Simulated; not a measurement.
A made-up structure of CHBSSe, closed shell:

Se1  (-0.723, 1.845, -3.195)
C2  (-0.557, -0.251, 0.193)
B3  (0.803, 0.276, -0.085)
S4  (-0.336, 0.527, -1.412)
H5  (1.926, 0.473, 0.219)
(Å)

It is relaxed with PBE-D4/def2-SVP and then PBE0-D4/def2-TZVP. Atoms count as bonded within 1.22 times the sum of their covalent radii (H–H: 0.88 Å). The end point is not checked to be a true minimum.

(1) Does its bonding change? (A judgement: the text doesn't fix the answer.)

Answers

(1) The calculation gives: Yes. Formed: none; broken: B3–S4.

Where it ends: The first stage lowers the energy by 2.15 eV in 15 steps. It ends as CHBSSe ([BH][C][S][Se]):
```
atom    x (Å)    y (Å)    z (Å)
 Se1  -1.7256   0.9339  -3.0120
  C2   0.4132   0.7264  -0.7534
  B3   1.0267   0.0549   0.2479
  S4  -0.1538   1.6885  -1.8755
  H5   1.5526  -0.5333   1.1137
```

Labels in which every atom is bracketed show which atoms are joined, not bond orders.

For scale, one of the runs: PBE0-D4/def2-TZVP relaxation, 153 basis functions, launched by `dft run in.yaml --threads 2 --pin off --events-out ev --progress --plain --max-ram 4352MiB`. Hardware: 2 CPU threads of an Arm Neoverse V1, shared host. Wall time about 33 s.
